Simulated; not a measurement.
Saddle point of CH4BFO2, closed shell (CH₄BFO₂ ([CH3][O][B]([OH])[F]) → CH₂BFO ([F][B]1[CH2][O]1) + H₂O (still joined by a long B–O bond); bonds formed: B1–C4, O2–H5; bonds broken: C4–H5; bonds weakened to dative contacts: B1–O2), PBE0-D4/def2-TZVP structure:

| atom | x (Å) | y (Å) | z (Å) |
| --- | --- | --- | --- |
| B1 | -0.1986 | -0.7477 | 0.1012 |
| O2 | 1.3300 | -0.7216 | -0.2365 |
| O3 | -1.0453 | -0.1107 | -0.7718 |
| C4 | -0.5485 | 0.8501 | 0.2255 |
| H5 | 0.9124 | 0.2707 | 0.2261 |
| F6 | -0.4950 | -1.7570 | 0.9189 |
| H7 | 1.4559 | -0.6255 | -1.1894 |
| H8 | -0.1254 | 1.7336 | -0.2573 |
| H9 | -1.2854 | 1.1079 | 0.9832 |

Energies are electronic, without zero-point energy. Barriers and step energies count from the start structure reached by relaxing down the imaginary mode; all methods use the PBE0-D4 structures, on which another method's saddle can fall below an end. Basis: def2-TZVPP, with def2-QZVPP for the basis limit; cores frozen in the correlated methods. B3LYP uses VWN-RPA correlation. Extrapolation: Hartree–Fock as exp(−7.88 √X), correlation as X^−2.97.

| method | barrier (kJ/mol) | step energy (kJ/mol) |
| --- | --- | --- |
| SPW92 | 307.9 | 265.4 |
| PBE-D4 | ? | 267.9 |
| BLYP-D4 | 357.9 | 285.2 |
| r2SCAN-D4 | 349.3 | 282.5 |
| B97M-V | 364.5 | 285.2 |
| PBE0-D4 | 350.4 | 280.8 |
| B3LYP-D4 | ? | 294.7 |
| r2SCAN0-D4 | 364.7 | 290.2 |
| BHLYP-D4 | ? | 311.0 |
| CAM-B3LYP-D4 | 379.5 | 297.4 |
| wB97X-V | 366.2 | 285.7 |
| wB97M-V | 362.2 | 282.8 |
| B2PLYP | 375.5 | 293.4 |
| PBE-QIDH | 365.4 | 288.0 |
| RPA on PBE | 364.6 | 282.0 |
| HF | 460.2 | 337.9 |
| MP2 | 361.4 | 283.6 |
| CCSD | 385.2 | 294.3 |
| CCSD(T) | 370.6 | 286.9 |

Problem. Fill in the withheld barriers. (An estimate is asked for; the value comes from the calculation.)

Solution. The calculation gives: PBE-D4 326.4; B3LYP-D4 375.0; BHLYP-D4 405.1 kJ/mol. Each is the energy of the saddle less that of the start structure, by the same method.

For comparison, the barrier by CCSD(T) at an estimated basis limit (MP2 extrapolated from triple and quadruple zeta, plus CCSD(T) − MP2 in triple zeta) is 373.4 kJ/mol.

No T1 diagnostic of these runs exceeds 0.013.

Labels in which every atom is bracketed show which atoms are joined, not bond orders.

For scale, one of the runs: CCSD(T)/def2-TZVPP, 211 basis functions, launched by `dft run in.yaml --threads 4 --pin off --events-out ev --progress --plain --max-ram 9574MiB`. Hardware: 4 CPU threads of an Arm Neoverse V1, shared host. Wall time 87 s; peak host memory 3.3 GiB.
